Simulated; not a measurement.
Start from `[NH2][AlH][CH2][SiH2]Cl` and change one atom or group to get `FCC[SiH2]Cl`.

PBE0-D4/def2-TZVP geometries, multiplicity 1. Each molecule was computed in one conformer, which needn't be the lowest.

```
                             property  `[NH2][AlH][CH2][SiH2]Cl`
  HOMO–LUMO gap (PBE/def2-TZVPP) / eV                       4.91
    HOMO energy (PBE/def2-TZVPP) / eV                      -6.17
    LUMO energy (PBE/def2-TZVPP) / eV                      -1.26
HOMO energy (ωB97M-V/def2-TZVPP) / eV                      -9.93
   HOMO energy (PBE0/def2-TZVPP) / eV                      -7.51
 HOMO–LUMO gap (PBE0/def2-TZVPP) / eV                       7.02
```

**Question.** Give the same properties after the change, and the shifts. (An estimate is asked.)

**Answer.** The program gave:
```json
{"property": "HOMO–LUMO gap (PBE/def2-TZVPP) / eV", "`FCC[SiH2]Cl`": "6.73", "shift": "1.82"}
{"property": "HOMO energy (PBE/def2-TZVPP) / eV", "`FCC[SiH2]Cl`": "-7.36", "shift": "-1.19"}
{"property": "LUMO energy (PBE/def2-TZVPP) / eV", "`FCC[SiH2]Cl`": "-0.63", "shift": "0.63"}
{"property": "HOMO energy (ωB97M-V/def2-TZVPP) / eV", "`FCC[SiH2]Cl`": "-10.94", "shift": "-1.01"}
{"property": "HOMO energy (PBE0/def2-TZVPP) / eV", "`FCC[SiH2]Cl`": "-8.71", "shift": "-1.20"}
{"property": "HOMO–LUMO gap (PBE0/def2-TZVPP) / eV", "`FCC[SiH2]Cl`": "8.98", "shift": "1.96"}
```

With PBE0 the HOMO falls by 1.20 eV and the LUMO rises by 0.76 eV, so the gap widens by about 1.96 eV. PBE moves the HOMO by -1.19 eV and ωB97M-V by -1.01 eV.

Positive LUMOs are unbound, so they and the gaps depend on the basis.

Wall times of runs on species here (11 to 12 atoms): PBE0-D4/def2-TZVPP single point (2 runs), 3.1 to 5.5 s each; wB97M-V/def2-TZVPP single point (2 runs), 11 to 19 s each; PBE0-D4/def2-TZVP relaxation (2 runs), 61 to 62 s each. They ran on 4 threads of Arm Neoverse N1 or Intel Xeon Platinum 8488C. The hosts were shared with other jobs. The program was a development build.
